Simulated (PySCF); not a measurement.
Computed with delta-SCF UKS SCAN, pcX-2 on the ionised atom (unc-x2c-TZVPall on a metal), pcseg-1 elsewhere, spin-free X2C in PySCF 2.14.0. Geometries: PBE0-D3(BJ)/def2-SVP; isolated species, one conformer each. Values against the vacuum level. Spin–orbit coupling isn't in the SCF: each 2p doublet comes from a relaxed spin-free hole plus a matrix of the shell (mean-field spin–orbit coupling and the ground-state 2p splitting), with 2p3/2 averaged over its two sublevels.

**Question.** Order these sites by rising Cl 1s binding energy.
A. Chlorine in As2B2Cl4H4
B. Chlorine in `[Cl][Cu]<-[c-]1[nH]cc[nH+]1`
C. Chlorine in `Cl[Si](NC)(Cl)Cl`

**Answer.** B (2825.78 eV), A (2828.35 eV), C (2829.08 eV).

The highest is bonded to Si, the lowest to Cu; the range is 3.30 eV.

**Question.** Rank by computed Cl 2p3/2 binding energy, lowest first.
A. Chlorine in `[Cl][Cu]<-[c-]1[nH]cc[nH+]1`
B. Chlorine in `CN[Si](Cl)(Cl)Cl`
C. Chlorine in As2B2Cl4H4

**Answer.** A (203.14 eV), C (205.76 eV), B (206.49 eV).

From the lowest up, the atoms are bonded to: Cu (203.14); B (205.76); Si (206.49).

Time and hardware: 3 timed runs behind this (inputs of 10 to 12 atoms) needed 29 to 62 s of wall time each, on one thread of Arm Neoverse V1 or Intel Xeon Platinum 8488C. The hosts were shared with other jobs, which can slow a run.
